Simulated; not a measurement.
`[OH][Ge]([Cl])([Cl])[Cl]` + `FCC(F)(F)F` → `F[C](F)(F)[Ge]([Cl])([Cl])[Cl]` + `OCF`  (formal exchange of groups at a Ge–O bond)

Computed with an electronic-structure code on PBE0-D4/def2-TZVP structures; ΔE is electronic, products minus reactants. CCSD(T)/CBS is the MP2 limit (def2-TZVPP, def2-QZVPP) plus CCSD(T) − MP2 in def2-TZVPP, frozen cores. For Ge outer-core shells are correlated without core-valence functions, which leaves a few kJ/mol of doubt a bond. Scalar relativity is left out up to krypton. Each species was taken in one conformer, which may not be the lowest.

```tsv
species	CCSD(T)/CBS(def2) energy (Eh)
`[OH][Ge]([Cl])([Cl])[Cl]`	-3531.37835
`FCC(F)(F)F`	-476.47126
`F[C](F)(F)[Ge]([Cl])([Cl])[Cl]`	-3792.99499
`OCF`	-214.81254
```

Q: Work out ΔE.

A: ΔE = (-3792.99499) + (-214.81254) − (-3531.37835) − (-476.47126) = 0.04208 Eh = +110.5 kJ/mol.

Largest T1 diagnostic among the species: 0.011.

From PBE to PBE0 (25 % exact exchange), in def2-TZVPP and without D4, ΔE moves by +12.0 kJ/mol. Leaving LDA and LC-ωPBE aside and taking each functional with its dispersion term where it has one, the values, not all of them listed here, spread over 26.4 kJ/mol, from revPBE-D4 to PBE-QIDH. LDA lies +3.0 kJ/mol from PBE without D4.

Wall-clock times of runs on species here: PBE0-D4/def2-TZVP vibrational analysis (4 runs), 24 s to 2 min each. They ran on 2 to 4 threads of AMD EPYC 7R13 or Arm Neoverse V1 (where recorded), plus one NVIDIA H100 GPU for one of the runs. Some shared hosts and GPUs; development build.
